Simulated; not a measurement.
Results of a calculation; reference values are marked as such.
Dy IV, 63 electrons, occupied as [Kr] 4d10 4f10 5s2 5p5 (not the ground configuration). Level of theory: scalar-relativistic Kohn-Sham, PBE, spin-polarised, spherical densities, finite nucleus; open shells are filled with parallel spins first (spin-orbit coupling, left out, can overturn this in heavy ions); Fermi nuclear charge, rms radius 5.2218 fm (a radial shooting solver on a logarithmic mesh with Libxc functionals).

Unscreened Slater integrals over Kohn-Sham orbitals (eV). They are taken over the spin-up orbitals. Empty in this configuration: 5d.

| integral | value |
|---|---|
| F0(4f,4f) | 30.565 |
| F2(4f,4f) | 14.218 |
| F4(4f,4f) | 8.8590 |
| F6(4f,4f) | 6.3560 |
| F0(4f,5p) | 19.635 |
| F2(4f,5p) | 6.8598 |
| G2(4f,5p) | 3.7231 |
| G4(4f,5p) | 2.8433 |
| F0(4f,5s) | 22.010 |
| G3(4f,5s) | 4.2856 |
| F0(4f,5d) | 14.624 |
| F2(4f,5d) | 3.8102 |
| F4(4f,5d) | 1.9038 |
| G1(4f,5d) | 1.9724 |
| G3(4f,5d) | 1.5492 |
| G5(4f,5d) | 1.1679 |
| F0(5p,5p) | 16.477 |
| F2(5p,5p) | 8.9096 |
| F0(5p,5s) | 17.613 |
| G1(5p,5s) | 11.792 |
| F0(5p,5d) | 13.306 |
| F2(5p,5d) | 6.4665 |
| G1(5p,5d) | 7.5712 |
| G3(5p,5d) | 4.6809 |
| F0(5s,5s) | 19.098 |
| F0(5s,5d) | 13.815 |
| G2(5s,5d) | 4.7629 |
| F0(5d,5d) | 11.562 |
| F2(5d,5d) | 6.0885 |
| F4(5d,5d) | 4.0350 |

Derived for the open shells (J is the average intra-shell exchange parameter used in DFT+U). 4f: F4/F2 = 0.623, F6/F2 = 0.447, J = (286 F2 + 195 F4 + 250 F6)/6435 = 1.147 eV. 5p: J = F2/5 = 1.782 eV.

Cost: the calculation behind this took 0.25 s on one thread (processor not recorded).
